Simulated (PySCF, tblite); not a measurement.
Isomers of C9H13P, one GFN2-xTB conformer each. Single-point energies are computed at PBE0/pcSseg-1 (PySCF, gas phase, no added dispersion term), electronic only.

**Question.** Rank them by PBE0/pcSseg-1 energy, lowest first (kJ/mol).
A. `[CH:1]1=[CH:2][P:3]([C:4]2=[CH:5][CH2:6][CH2:7][CH2:8]2)[CH2:9][CH2:10]1` with C2–P3–C4–C5 -17°, C1–C2–P3–C4 -87°, C4–C5–C6–C7 -12°, C5–C6–C7–C8 20°, C6–C7–C8–C4 -21°
B. `[CH3:1][CH2:2][CH2:3][PH:4][c:5]1[cH:6][cH:7][cH:8][cH:9][cH:10]1` with C1–C2–C3–P4 -178°, C2–C3–P4–C5 -166°, C3–P4–C5–C6 -80°
C. `[CH3:1][c:2]1[cH:3][cH:4][cH:5][p:6][c:7]1[CH:8]([CH3:9])[CH3:10]` with P6–C7–C8–C9 77°
D. `CC(C)(C)c1ccccp1`

**Answer.** B (0.0), C (7.5), D (9.8), A (78.1).

As drawn, the lowest has an aromatic ring, which the highest lacks; the highest has a C=C bond outside aromatic rings, which the lowest lacks. Neighbours about 10 kJ/mol apart or less (CCCPc1ccccc1 and Cc1cccpc1C(C)C; Cc1cccpc1C(C)C and CC(C)(C)c1ccccp1) can change places with a better method, another conformer or zero-point energy. GFN2-xTB itself gives, in the same order: 3.0, 0.0, 5.8, 49.7. GFN2-xTB puts Cc1cccpc1C(C)C lowest instead; measured from each level's own lowest isomer, the values differ by up to 28.4 kJ/mol (C1=CP(C2=CCCC2)CC1: 49.7 against 78.1).

**Question.** Which frontier levels, dipoles and rotational constants go with these structures?

**Answer.** 
```json
{"SMILES": "CCCPc1ccccc1", "HOMO (eV, PBE0/pcSseg-1)": "-6.60", "LUMO (eV)": "-0.43", "dipole (D)": "1.37", "A, B, C (MHz)": "2625, 511.8, 499.9"}
{"SMILES": "Cc1cccpc1C(C)C", "HOMO (eV, PBE0/pcSseg-1)": "-6.82", "LUMO (eV)": "-1.30", "dipole (D)": "1.85", "A, B, C (MHz)": "1627, 1043, 729.4"}
{"SMILES": "CC(C)(C)c1ccccp1", "HOMO (eV, PBE0/pcSseg-1)": "-6.96", "LUMO (eV)": "-1.32", "dipole (D)": "1.50", "A, B, C (MHz)": "2056, 893.5, 721.5"}
{"SMILES": "C1=CP(C2=CCCC2)CC1", "HOMO (eV, PBE0/pcSseg-1)": "-6.21", "LUMO (eV)": "-0.05", "dipole (D)": "1.70", "A, B, C (MHz)": "2213, 796.8, 750.1"}
```

**Question.** What happens when harmonic zero-point energies from GFN2-xTB frequencies are added?

**Answer.** 
| SMILES | ZPE (kJ/mol) | electronic (kJ/mol) | with ZPE (kJ/mol) |
| --- | --- | --- | --- |
| CCCPc1ccccc1 | 499.1 | 0.0 | 0.0 |
| Cc1cccpc1C(C)C | 506.4 | 7.5 | 14.9 |
| CC(C)(C)c1ccccp1 | 506.2 | 9.8 | 17.0 |
| C1=CP(C2=CCCC2)CC1 | 507.0 | 78.1 | 86.0 |

The zero-point energies span 7.9 kJ/mol. The order is unchanged.

**Question.** As an exercise, what shares would exp(−E/RT) give at 2000 K from these electronic energies alone (no entropy, no degeneracies)?

**Answer.** RT = 16.629 kJ/mol: CCCPc1ccccc1 45.5 %, Cc1cccpc1C(C)C 28.9 %, CC(C)(C)c1ccccp1 25.2 %, C1=CP(C2=CCCC2)CC1 0.4 %.

Wall times with 23 atoms in the input, where recorded: PBE0/pcSseg-1 NMR shielding in PySCF (4 runs), 49 s to 3.2 min each. They ran on one thread of Arm Neoverse V1 or Arm Neoverse V2 (where recorded). Some hosts were shared, so the times are rough.
